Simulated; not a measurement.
Question: Hs12+, configuration [Hg] 5f10 6p5 6f1 (not the ground configuration). Method: Dirac Kohn-Sham, PBEsol, spin-unpolarised, spherical densities, finite nucleus; open shells fill j = l - 1/2 first; Fermi nuclear charge, rms radius 5.97 fm (estimated from 0.836 A^(1/3) + 0.57 fm); computed with a radial shooting solver on a logarithmic mesh with Libxc functionals. Some entries of the table are withheld. Estimate them.

| orbital | occ. | eigenvalue (eV) | r(max) (bohr) |
|---|---|---|---|
| 1s1/2 | 2 | -173646.7 | 0.005813 |
| 2s1/2 | 2 | -34840.26 | 0.03716 |
| 2p1/2 | 2 | (1) | 0.02482 |
| 2p3/2 | 4 | (2) | 0.03612 |
| 3s1/2 | 2 | -9399.503 | 0.1064 |
| 3p1/2 | 2 | -8941.711 | 0.09711 |
| 3p3/2 | 4 | -6825.621 | 0.1191 |
| 3d3/2 | 4 | -6106.246 | 0.09031 |
| 3d5/2 | 6 | -5728.046 | 0.09580 |
| 4s1/2 | 2 | -2784.506 | 0.2356 |
| 4p1/2 | 2 | -2563.582 | 0.2299 |
| 4p3/2 | 4 | -1969.024 | 0.2705 |
| 4d3/2 | 4 | -1623.398 | 0.2566 |
| 4d5/2 | 6 | -1523.622 | 0.2673 |
| 4f5/2 | 6 | -1069.174 | 0.2196 |
| 4f7/2 | 8 | -1040.241 | 0.2241 |
| 5s1/2 | 2 | -855.8174 | 0.4713 |
| 5p1/2 | 2 | -759.0084 | 0.4768 |
| 5p3/2 | 4 | -591.5332 | 0.5536 |
| 5d3/2 | 4 | -449.1630 | 0.5746 |
| 5d5/2 | 6 | -424.3726 | 0.5966 |
| 6s1/2 | 2 | -303.5480 | (3) |
| 6p1/2 | 2 | -267.3383 | (4) |
| 5f5/2 | 6 | -256.5438 | 0.6469 |
| 5f7/2 | 4 | -251.2695 | 0.6586 |
| 6p3/2 | 3 | -225.5937 | (5) |
| 6f5/2 | 1 | (6) | 1.628 |
| 6f7/2 | 0 | (7) | 1.650 |

Answer: 
(1) 2p1/2 eigenvalue (eV): -33894.12
(2) 2p3/2 eigenvalue (eV): -25067.29
(3) 6s1/2 r(max) (bohr): 0.9254
(4) 6p1/2 r(max) (bohr): 0.9679
(5) 6p3/2 r(max) (bohr): 1.122
(6) 6f5/2 eigenvalue (eV): -118.8270
(7) 6f7/2 eigenvalue (eV): -117.6991

Timing: the run behind this needed 0.15 s on one thread (processor not recorded).
